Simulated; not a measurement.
Starting geometry of a relaxation: TaF4 (intended: SMILES [F][Ta]([F])([F])[F]), every atom displaced at random, sigma 0.30 A.

```xyz
5

Ta     0.4084     0.2092     0.1160
F      0.9941     1.1973    -1.3455
F     -0.5422    -0.9648     1.5221
F     -0.8417    -1.7394    -1.4015
F     -0.0187     1.2977     1.1088
```
Charge 0, spin multiplicity 2.

What does the optimisation end at, by PBE0/def2-TZVP with def2 ECPs, unrestricted as run?

After 9 energy evaluations the energy has fallen by 669.1 kJ/mol and the intended bonds are there. Against the start: Newly counted as bonds: Ta1–F4 (2.77 → 1.86 Å). The end point (D2d): minimum.

Final geometry:
```xyz
5

Ta    -0.0001     0.0000     0.0000
F      1.2194     0.7591    -1.1877
F     -0.0536    -1.1806     1.4410
F     -0.8265    -1.1277    -1.2324
F     -0.3392     1.5493     0.9790
```

At the end point <S²> = 0.75. Spin–orbit coupling is left out, which matters for heavy atoms. The multiplicity was held at 2; other spin states were not compared, and one may lie lower. Bonds are judged by distance (1.2 times the sum of covalent radii, 1.32 for bridging hydrogen, 1.5 where pieces are held stiffly; atoms across a flat four-ring of two O, N, S or halogen bridges, and doubly bridged s-block atoms, are not joined).
